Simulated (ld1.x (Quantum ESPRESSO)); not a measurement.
LDA (PZ) TM dataset for neptunium (Np), fully relativistic all-electron reference.

ld1.x (Quantum ESPRESSO) 7.5 was run on this input:

```
&input
   title='Np', zed=93., rel=2, dft='PZ', iswitch=3,
   config='[Rn] 5f4 6d0 7s0 7p0', rel_dist='average',
   nld=7, rlderiv=3.35, eminld=-7.0, emaxld=5.0, deld=0.02
 /
 &inputp
   pseudotype=2, tm=.true., lloc=1,
   nlcc=.false.,
   file_pseudopw='Np.UPF', file_wfcaegen='ae.wfc', file_wfcncgen='nc.wfc', file_beta='beta', file_chi='chi'
 /
4
6S  1  0   2.00   0.00  1.40  1.40  0.0
6D  3  2   0.00   0.00  3.10  3.10  0.0
5F  4  3   4.00   0.00  1.65  1.65  0.0
6P  2  1   6.00   0.00  1.70  1.70  0.0
 &test
   configts(1)='5f4 6s2 6p6 6d0 7s0 7p0'
 /
```

Command:

```bash
ld1.x < Np.in > Np.out
```

Resulting log (shortened: banner, matrices, multipoles, cross overlaps and the repeated all-electron block are left out):

```
Program LD1 v.7.5
     --------------------------- All-electron run ----------------------------

     Np
     dirac relativistic calculation

     atomic number is 93.00
     dft =PZ   lsd =0 sic =0 latt =0  beta=0.20 tr2=1.0E-14
     Exchange-correlation= PZ
                           (   1   1   0   0   0   0   0)
     mesh =1293 r(mesh) = 101.23054 a.u. xmin = -7.00 dx = 0.01250
     1 Ry =  13.60569312 eV, c = 137.03599908

     n l j   nl                  e(Ry)          e(Ha)          e(eV)
     Spin orbit split results
     1 0 0.5 1S 1( 2.00)     -8737.1353     -4368.5676   -118874.7813
     2 0 0.5 2S 1( 2.00)     -1639.9445      -819.9722    -22312.5812
     2 1 0.5 2P 1( 2.00)     -1581.9308      -790.9654    -21523.2648
     2 1 1.5 2P 1( 4.00)     -1285.1451      -642.5725    -17485.2895
     3 0 0.5 3S 1( 2.00)      -416.7186      -208.3593     -5669.7448
     3 1 0.5 3P 1( 2.00)      -390.3759      -195.1880     -5311.3351
     3 1 1.5 3P 1( 4.00)      -321.8018      -160.9009     -4378.3360
     4 0 0.5 4S 1( 2.00)      -108.1220       -54.0610     -1471.0743
     4 1 0.5 4P 1( 2.00)       -96.2339       -48.1170     -1309.3292
     4 1 1.5 4P 1( 4.00)       -78.2377       -39.1188     -1064.4780
     3 2 1.5 3D 1( 4.00)      -280.2797      -140.1398     -3813.3994
     3 2 2.5 3D 1( 6.00)      -266.4491      -133.2245     -3625.2247
     5 0 0.5 5S 1( 2.00)       -25.5438       -12.7719      -347.5415
     5 1 0.5 5P 1( 2.00)       -20.8840       -10.4420      -284.1409
     5 1 1.5 5P 1( 4.00)       -16.5382        -8.2691      -225.0138
     4 2 1.5 4D 1( 4.00)       -59.3631       -29.6815      -807.6755
     4 2 2.5 4D 1( 6.00)       -56.0660       -28.0330      -762.8162
     6 0 0.5 6S 1( 2.00)        -5.3599        -2.6800       -72.9254
     5 2 1.5 5D 1( 4.00)        -9.7331        -4.8666      -132.4257
     5 2 2.5 5D 1( 6.00)        -9.0877        -4.5439      -123.6449
     4 3 2.5 4F 1( 6.00)       -31.2220       -15.6110      -424.7974
     4 3 3.5 4F 1( 8.00)       -30.3545       -15.1773      -412.9944
     6 1 0.5 6P 1( 2.00)        -3.9930        -1.9965       -54.3272
     6 1 1.5 6P 1( 4.00)        -3.2597        -1.6299       -44.3507
     5 3 2.5 5F 1( 1.71)        -2.0338        -1.0169       -27.6719
     5 3 3.5 5F 1( 2.29)        -1.9598        -0.9799       -26.6648
     6 2 1.5 6D 1( 0.00)        -1.7072        -0.8536       -23.2273
     6 2 2.5 6D 1( 0.00)        -1.6425        -0.8213       -22.3479
     7 0 0.5 7S 1( 0.00)        -1.6395        -0.8198       -22.3071
     7 1 0.5 7P 1( 0.00)        -1.2873        -0.6437       -17.5152
     7 1 1.5 7P 1( 0.00)        -1.1414        -0.5707       -15.5301
     Averaged results
     1 0     1S 1( 2.00)     -8737.1353     -4368.5676   -118874.7813
     2 0     2S 1( 2.00)     -1639.9445      -819.9722    -22312.5812
     2 1     2P 1( 6.00)     -1384.0736      -692.0368    -18831.2813
     3 0     3S 1( 2.00)      -416.7186      -208.3593     -5669.7448
     3 1     3P 1( 6.00)      -344.6598      -172.3299     -4689.3357
     4 0     4S 1( 2.00)      -108.1220       -54.0610     -1471.0743
     4 1     4P 1( 6.00)       -84.2364       -42.1182     -1146.0951
     3 2     3D 1(10.00)      -271.9813      -135.9907     -3700.4945
     5 0     5S 1( 2.00)       -25.5438       -12.7719      -347.5415
     5 1     5P 1( 6.00)       -17.9868        -8.9934      -244.7229
     4 2     4D 1(10.00)       -57.3848       -28.6924      -780.7599
     6 0     6S 1( 2.00)        -5.3599        -2.6800       -72.9254
     5 2     5D 1(10.00)        -9.3459        -4.6729      -127.1572
     4 3     4F 1(14.00)       -30.7263       -15.3632      -418.0528
     6 1     6P 1( 6.00)        -3.5041        -1.7521       -47.6762
     5 3     5F 1( 4.00)        -1.9915        -0.9958       -27.0964
     6 2     6D 1( 0.00)        -1.6684        -0.8342       -22.6996
     7 0     7S 1( 0.00)        -1.6395        -0.8198       -22.3071
     7 1     7P 1( 0.00)        -1.1901        -0.5950       -16.1918

     final scf error:  6.4E-15 reached in  34 iterations

     Etot =  -57727.193227 Ry,  -28863.596614 Ha, -785418.475900 eV

     Ekin =   71263.519826 Ry,   35631.759913 Ha,  969589.581610 eV
     Encl = -149384.438698 Ry,  -74692.219349 Ha,-2032478.830278 eV
     Eh   =   21340.162467 Ry,   10670.081233 Ha,  290347.701714 eV
     Exc  =    -946.436821 Ry,    -473.218410 Ha,  -12876.928946 eV

     normalization and overlap integrals

     s(1S/1S) =  1.000000  <r> =   0.0134  <r2> =    0.0003  r(max) =   0.0080
     s(2S/2S) =  1.000000  <r> =   0.0556  <r2> =    0.0037  r(max) =   0.0476
     s(2P/2P) =  1.000000  <r> =   0.0449  <r2> =    0.0026  r(max) =   0.0344
     s(2P/2P) =  1.000000  <r> =   0.0553  <r2> =    0.0037  r(max) =   0.0431
     s(3S/3S) =  1.000000  <r> =   0.1448  <r2> =    0.0242  r(max) =   0.1343
     s(3P/3P) =  1.000000  <r> =   0.1360  <r2> =    0.0217  r(max) =   0.1246
     s(3P/3P) =  1.000000  <r> =   0.1546  <r2> =    0.0278  r(max) =   0.1430
     s(4S/4S) =  1.000000  <r> =   0.3145  <r2> =    0.1118  r(max) =   0.2989
     s(4P/4P) =  1.000000  <r> =   0.3127  <r2> =    0.1114  r(max) =   0.2952
     s(4P/4P) =  1.000000  <r> =   0.3496  <r2> =    0.1389  r(max) =   0.3304
     s(3D/3D) =  1.000000  <r> =   0.1332  <r2> =    0.0208  r(max) =   0.1100
     s(3D/3D) =  1.000000  <r> =   0.1387  <r2> =    0.0224  r(max) =   0.1142
     s(5S/5S) =  1.000000  <r> =   0.6529  <r2> =    0.4768  r(max) =   0.6172
     s(5P/5P) =  1.000000  <r> =   0.6784  <r2> =    0.5170  r(max) =   0.6408
     s(5P/5P) =  1.000000  <r> =   0.7582  <r2> =    0.6454  r(max) =   0.7081
     s(4D/4D) =  1.000000  <r> =   0.3458  <r2> =    0.1378  r(max) =   0.3182
     s(4D/4D) =  1.000000  <r> =   0.3568  <r2> =    0.1465  r(max) =   0.3262
     s(6S/6S) =  1.000000  <r> =   1.4324  <r2> =    2.2894  r(max) =   1.3230
     s(5D/5D) =  1.000000  <r> =   0.8466  <r2> =    0.8143  r(max) =   0.7633
     s(5D/5D) =  1.000000  <r> =   0.8748  <r2> =    0.8694  r(max) =   0.7925
     s(4F/4F) =  1.000000  <r> =   0.3449  <r2> =    0.1392  r(max) =   0.2773
     s(4F/4F) =  1.000000  <r> =   0.3503  <r2> =    0.1435  r(max) =   0.2808
     s(6P/6P) =  1.000000  <r> =   1.5910  <r2> =    2.8371  r(max) =   1.4260
     s(6P/6P) =  1.000000  <r> =   1.8106  <r2> =    3.6706  r(max) =   1.6362
     s(5F/5F) =  1.000000  <r> =   1.3349  <r2> =    2.1573  r(max) =   1.0049
     s(5F/5F) =  1.000000  <r> =   1.3684  <r2> =    2.2702  r(max) =   1.0304
     s(6D/6D) =  1.000000  <r> =   2.4492  <r2> =    6.7754  r(max) =   2.1274
     s(6D/6D) =  1.000000  <r> =   2.5323  <r2> =    7.2356  r(max) =   2.2087
     s(7S/7S) =  1.000000  <r> =   3.1926  <r2> =   11.3010  r(max) =   2.9814
     s(7P/7P) =  1.000000  <r> =   3.6530  <r2> =   14.8369  r(max) =   3.3784
     s(7P/7P) =  1.000000  <r> =   4.0437  <r2> =   18.1867  r(max) =   3.7807

     ------------------------ End of All-electron run ------------------------

     --------------------- Generating NC pseudopotential ---------------------

      Generating local pot.: lloc=1, j= 0.50, matching radius rcloc =   1.7000

      Generating local pot.: lloc=1, j= 1.50, matching radius rcloc =   1.7000

     Fully relativistic calculation: |psi|^2

     Wfc 6S LC norm =  0.99968937 SC norm =  0.00031062 missing  0.00000001

     Wfc 6D LC norm =  0.99989730 SC norm =  0.00010259 missing  0.00000011

     Wfc 6D LC norm =  0.99990383 SC norm =  0.00009418 missing  0.00000199

     Wfc 5F LC norm =  0.99966133 SC norm =  0.00033867 missing  0.00000001

     Wfc 5F LC norm =  0.99967608 SC norm =  0.00032376 missing  0.00000016

      Wfc   6S  rcut= 1.408  Using Troullier-Martins method

      Wfc   6D  rcut= 3.134  Using Troullier-Martins method

      Wfc   6D  rcut= 3.134  Using Troullier-Martins method

      Wfc   5F  rcut= 1.636  Using Troullier-Martins method

      Wfc   5F  rcut= 1.636  Using Troullier-Martins method

     ------------------- End of pseudopotential generation -------------------

     Computing logarithmic derivative in   3.35741

       Warning: n=3, l=1 expected 1 nodes, found 0
       Setting wfc to zero for this iteration
       (This warning will only be printed once per wavefunction)

     Computing logarithmic derivative in   3.35741
     Computing the partial wave expansion
     R is outside the sphere for l=    0 j= 0.50
       no projector for channel:   1
       no projector for channel:   1
     R is outside the sphere for l=    2 j= 1.50
     R is outside the sphere for l=    2 j= 2.50
     R is outside the sphere for l=    3 j= 2.50
     R is outside the sphere for l=    3 j= 3.50

     ---------------------- Testing the pseudopotential ----------------------

     Np
     dirac relativistic calculation

     atomic number is 93.00   valence charge is 15.00
     dft =PZ   lsd =0 sic =0 latt =0  beta=0.20 tr2=1.0E-14
     mesh =1293 r(mesh) = 101.23054 xmin = -7.00 dx = 0.01250

     n l  j  nl             e AE (Ry)       e PS (Ry)    De AE-PS (Ry)
     4 3 2.5 5F   1( 1.71)       -2.03384       -2.03381       -0.00003
     4 3 3.5 5F   1( 2.29)       -1.95982       -1.95984        0.00001
     1 0 0.5 6S   1( 2.00)       -5.35992       -5.35996        0.00004
     2 1 0.5 6P   1( 2.00)       -3.99298       -3.46595       -0.52703  !
     2 1 1.5 6P   1( 4.00)       -3.25972       -3.46595        0.20624  !
     3 2 1.5 6D   1( 0.00)       -1.70717       -1.70717       -0.00000
     3 2 2.5 6D   1( 0.00)       -1.64254       -1.64254        0.00000
     2 0 0.5 7S   1( 0.00)       -1.63954       -1.65458        0.01504  !
     3 1 0.5 7P   1( 0.00)       -1.28734       -1.28734        0.00000
     3 1 1.5 7P   1( 0.00)       -1.14144       -1.14144        0.00000

     eps = 5.9E-15  iter =  9

     Etot =  -57727.193227 Ry,  -28863.596614 Ha, -785418.475900 eV
     Etotps =  -117.879820 Ry,     -58.939910 Ha,   -1603.836657 eV

     Ekin =      62.876300 Ry,      31.438150 Ha,     855.475639 eV
     Encl =    -212.907778 Ry,    -106.453889 Ha,   -2896.757893 eV
     Ehrt =      82.206131 Ry,      41.103065 Ha,    1118.471389 eV
     Ecxc =     -12.298855 Ry,      -6.149427 Ha,    -167.334444 eV
     Epseu=     -37.755618 Ry,     -18.877809 Ha,    -513.691347 eV

     ---------------------- End of pseudopotential test ----------------------
```

Generation and configuration tests took about 4.7 s on one core of a shared server CPU.

Transferability test of the new file with ld1.x, input:

```
&input
   title='Np', zed=93., rel=2, dft='PZ', iswitch=2,
   config='[Rn] 5f4 6d0 7s0 7p0', rel_dist='average'
 /
 &test
   file_pseudo='Np.UPF', nconf=8,
   configts(1)='5f4 6s2 6p6 6d0 7s0 7p0',
   configts(2)='5f4 6s2 6p6 6d1 7s2 7p0',
   configts(3)='5f4 6s2 6p6 6d1 7s1 7p0',
   configts(4)='5f4 6s2 6p6 6d1 7s0 7p0',
   configts(5)='5f3 6s2 6p6 6d2 7s1 7p0',
   configts(6)='5f3 6s2 6p6 6d1 7s2 7p0',
   configts(7)='5f3 6s2 6p6 6d2 7s2 7p0',
   configts(8)='5f4 6s2 6p5 6d1 7s2 7p0'
 /
```

```bash
ld1.x < Np.test.in > Np.test.out
```

Pseudopotential blocks of its output, shortened (energy terms left out; the distinct warnings before each block abridged to one line each):

```
     Warning: n=3, l=1 expected 1 nodes, found 0
     ---------------------- Testing the pseudopotential ----------------------

     n l  j  nl             e AE (Ry)       e PS (Ry)    De AE-PS (Ry)
     4 3 2.5 5F   1( 1.71)       -2.03384       -2.03381       -0.00003
     4 3 3.5 5F   1( 2.29)       -1.95982       -1.95984        0.00001
     1 0 0.5 6S   1( 2.00)       -5.35992       -5.35996        0.00004
     2 1 0.5 6P   1( 2.00)       -3.99298       -3.46595       -0.52703  !
     2 1 1.5 6P   1( 4.00)       -3.25972       -3.46595        0.20624  !
     3 2 1.5 6D   1( 0.00)       -1.70717       -1.70717       -0.00000
     3 2 2.5 6D   1( 0.00)       -1.64254       -1.64254        0.00000
     2 0 0.5 7S   1( 0.00)       -1.63954       -1.65458        0.01504  !
     3 1 0.5 7P   1( 0.00)       -1.28734       -1.28734        0.00000
     3 1 1.5 7P   1( 0.00)       -1.14144       -1.14144        0.00000

     eps = 5.5E-15  iter =  9

     Etot =  -57727.193227 Ry,  -28863.596614 Ha, -785418.475900 eV
     Etotps =  -117.879820 Ry,     -58.939910 Ha,   -1603.836656 eV

     ---------------------- End of pseudopotential test ----------------------

          ---------------------- Testing the pseudopotential ----------------------

     n l  j  nl             e AE (Ry)       e PS (Ry)    De AE-PS (Ry)
     4 3 2.5 5F   1( 1.71)       -0.35510       -0.34764       -0.00747  !
     4 3 3.5 5F   1( 2.29)       -0.28410       -0.27673       -0.00737  !
     1 0 0.5 6S   1( 2.00)       -3.66762       -3.65972       -0.00790  !
     2 1 0.5 6P   1( 2.00)       -2.31071       -1.78956       -0.52116  !
     2 1 1.5 6P   1( 4.00)       -1.59937       -1.78956        0.19018  !
     3 2 1.5 6D   1( 0.40)       -0.20245       -0.19854       -0.00391
     3 2 2.5 6D   1( 0.60)       -0.16409       -0.16065       -0.00343
     2 0 0.5 7S   1( 2.00)       -0.32953       -0.33418        0.00465
     3 1 0.5 7P   1( 0.00)       -0.12528       -0.12528        0.00000
     3 1 1.5 7P   1( 0.00)       -0.07891       -0.07891        0.00000

     eps = 2.0E-15  iter = 20

     Etot =  -57729.998219 Ry,  -28864.999110 Ha, -785456.639762 eV
     Etotps =  -120.700141 Ry,     -60.350071 Ha,   -1642.209084 eV
     dEtot_ae =      -2.804992 Ry
     dEtot_ps =      -2.820321 Ry,   Delta E=       0.015329 Ry

     ---------------------- End of pseudopotential test ----------------------

          ---------------------- Testing the pseudopotential ----------------------

     n l  j  nl             e AE (Ry)       e PS (Ry)    De AE-PS (Ry)
     4 3 2.5 5F   1( 1.71)       -0.81106       -0.80745       -0.00362
     4 3 3.5 5F   1( 2.29)       -0.73957       -0.73596       -0.00362
     1 0 0.5 6S   1( 2.00)       -4.12589       -4.12144       -0.00445
     2 1 0.5 6P   1( 2.00)       -2.76873       -2.24968       -0.51905  !
     2 1 1.5 6P   1( 4.00)       -2.05574       -2.24968        0.19394  !
     3 2 1.5 6D   1( 0.40)       -0.62560       -0.62308       -0.00252
     3 2 2.5 6D   1( 0.60)       -0.58004       -0.57779       -0.00225
     2 0 0.5 7S   1( 1.00)       -0.71507       -0.72258        0.00750  !
     3 1 0.5 7P   1( 0.00)       -0.46491       -0.46491        0.00000
     3 1 1.5 7P   1( 0.00)       -0.38820       -0.38820        0.00000

     eps = 5.2E-15  iter =  9

     Etot =  -57729.479864 Ry,  -28864.739932 Ha, -785449.587176 eV
     Etotps =  -120.175777 Ry,     -60.087889 Ha,   -1635.074747 eV
     dEtot_ae =      -2.286637 Ry
     dEtot_ps =      -2.295957 Ry,   Delta E=       0.009321 Ry

     ---------------------- End of pseudopotential test ----------------------

          ---------------------- Testing the pseudopotential ----------------------

     n l  j  nl             e AE (Ry)       e PS (Ry)    De AE-PS (Ry)
     4 3 2.5 5F   1( 1.71)       -1.33289       -1.33505        0.00217
     4 3 3.5 5F   1( 2.29)       -1.26062       -1.26266        0.00204
     1 0 0.5 6S   1( 2.00)       -4.65131       -4.65201        0.00070
     2 1 0.5 6P   1( 2.00)       -3.29265       -2.77542       -0.51723  !
     2 1 1.5 6P   1( 4.00)       -2.57535       -2.77542        0.20006  !
     3 2 1.5 6D   1( 0.40)       -1.10101       -1.10085       -0.00016
     3 2 2.5 6D   1( 0.60)       -1.04774       -1.04764       -0.00010
     2 0 0.5 7S   1( 0.00)       -1.13298       -1.14471        0.01173  !
     3 1 0.5 7P   1( 0.00)       -0.83665       -0.83665        0.00000
     3 1 1.5 7P   1( 0.00)       -0.72919       -0.72919        0.00000

     eps = 2.9E-15  iter = 13

     Etot =  -57728.557082 Ry,  -28864.278541 Ha, -785437.032087 eV
     Etotps =  -119.243555 Ry,     -59.621778 Ha,   -1622.391221 eV
     dEtot_ae =      -1.363855 Ry
     dEtot_ps =      -1.363735 Ry,   Delta E=      -0.000119 Ry

     ---------------------- End of pseudopotential test ----------------------

          ---------------------- Testing the pseudopotential ----------------------

     n l  j  nl             e AE (Ry)       e PS (Ry)    De AE-PS (Ry)
     4 3 2.5 5F   1( 1.29)       -1.05997       -1.05995       -0.00002
     4 3 3.5 5F   1( 1.71)       -0.98229       -0.98208       -0.00022
     1 0 0.5 6S   1( 2.00)       -4.34790       -4.34530       -0.00259
     2 1 0.5 6P   1( 2.00)       -2.96221       -2.41780       -0.54441  !
     2 1 1.5 6P   1( 4.00)       -2.21309       -2.41780        0.20470  !
     3 2 1.5 6D   1( 0.80)       -0.70459       -0.69995       -0.00465
     3 2 2.5 6D   1( 1.20)       -0.65143       -0.64666       -0.00477
     2 0 0.5 7S   1( 1.00)       -0.75576       -0.76679        0.01103  !
     3 1 0.5 7P   1( 0.00)       -0.49035       -0.49035        0.00000
     3 1 1.5 7P   1( 0.00)       -0.40678       -0.40678        0.00000

     eps = 9.1E-15  iter = 10

     Etot =  -57729.224247 Ry,  -28864.612123 Ha, -785446.109330 eV
     Etotps =  -119.918431 Ry,     -59.959215 Ha,   -1631.573370 eV
     dEtot_ae =      -2.031020 Ry
     dEtot_ps =      -2.038611 Ry,   Delta E=       0.007591 Ry

     ---------------------- End of pseudopotential test ----------------------

          ---------------------- Testing the pseudopotential ----------------------

     n l  j  nl             e AE (Ry)       e PS (Ry)    De AE-PS (Ry)
     4 3 2.5 5F   1( 1.29)       -1.16444       -1.15298       -0.01146  !
     4 3 3.5 5F   1( 1.71)       -1.08616       -1.07481       -0.01136  !
     1 0 0.5 6S   1( 2.00)       -4.45460       -4.44282       -0.01177  !
     2 1 0.5 6P   1( 2.00)       -3.06491       -2.50887       -0.55605  !
     2 1 1.5 6P   1( 4.00)       -2.30872       -2.50887        0.20014  !
     3 2 1.5 6D   1( 0.40)       -0.77317       -0.76420       -0.00897  !
     3 2 2.5 6D   1( 0.60)       -0.71638       -0.70751       -0.00887  !
     2 0 0.5 7S   1( 2.00)       -0.80031       -0.80910        0.00879  !
     3 1 0.5 7P   1( 0.00)       -0.52347       -0.52347        0.00000
     3 1 1.5 7P   1( 0.00)       -0.43336       -0.43336        0.00000

     eps = 8.4E-15  iter = 11

     Etot =  -57729.296639 Ry,  -28864.648319 Ha, -785447.094271 eV
     Etotps =  -120.007522 Ry,     -60.003761 Ha,   -1632.785518 eV
     dEtot_ae =      -2.103411 Ry
     dEtot_ps =      -2.127702 Ry,   Delta E=       0.024291 Ry

     ---------------------- End of pseudopotential test ----------------------

          ---------------------- Testing the pseudopotential ----------------------

     n l  j  nl             e AE (Ry)       e PS (Ry)    De AE-PS (Ry)
     4 3 2.5 5F   1( 1.29)       -0.59325       -0.58809       -0.00516  !
     4 3 3.5 5F   1( 1.71)       -0.51586       -0.51061       -0.00524  !
     1 0 0.5 6S   1( 2.00)       -3.88027       -3.87331       -0.00696  !
     2 1 0.5 6P   1( 2.00)       -2.49500       -1.94784       -0.54716  !
     2 1 1.5 6P   1( 4.00)       -1.74747       -1.94784        0.20037  !
     3 2 1.5 6D   1( 0.80)       -0.26590       -0.25953       -0.00637  !
     3 2 2.5 6D   1( 1.20)       -0.21887       -0.21270       -0.00617  !
     2 0 0.5 7S   1( 2.00)       -0.35702       -0.36435        0.00733  !
     3 1 0.5 7P   1( 0.00)       -0.13643       -0.13643        0.00000
     3 1 1.5 7P   1( 0.00)       -0.08419       -0.08419        0.00000

     eps = 6.3E-15  iter = 12

     Etot =  -57729.776805 Ry,  -28864.888403 Ha, -785453.627270 eV
     Etotps =  -120.480048 Ry,     -60.240024 Ha,   -1639.214566 eV
     dEtot_ae =      -2.583578 Ry
     dEtot_ps =      -2.600228 Ry,   Delta E=       0.016650 Ry

     ---------------------- End of pseudopotential test ----------------------

          ---------------------- Testing the pseudopotential ----------------------

     n l  j  nl             e AE (Ry)       e PS (Ry)    De AE-PS (Ry)
     4 3 2.5 5F   1( 1.71)       -1.07156       -1.05943       -0.01213  !
     4 3 3.5 5F   1( 2.29)       -0.99683       -0.98489       -0.01194  !
     1 0 0.5 6S   1( 2.00)       -4.38705       -4.37482       -0.01223  !
     2 1 0.5 6P   1( 1.67)       -3.01239       -2.47018       -0.54222  !
     2 1 1.5 6P   1( 3.33)       -2.27307       -2.47018        0.19711  !
     3 2 1.5 6D   1( 0.40)       -0.76336       -0.75779       -0.00558  !
     3 2 2.5 6D   1( 0.60)       -0.70846       -0.70325       -0.00521  !
     2 0 0.5 7S   1( 2.00)       -0.79780       -0.80568        0.00788  !
     3 1 0.5 7P   1( 0.00)       -0.52241       -0.52241        0.00000
     3 1 1.5 7P   1( 0.00)       -0.43255       -0.43255        0.00000

     eps = 3.9E-15  iter = 10

     Etot =  -57727.830192 Ry,  -28863.915096 Ha, -785427.142252 eV
     Etotps =  -118.580144 Ry,     -59.290072 Ha,   -1613.365043 eV
     dEtot_ae =      -0.636965 Ry
     dEtot_ps =      -0.700324 Ry,   Delta E=       0.063358 Ry

     ---------------------- End of pseudopotential test ----------------------
```
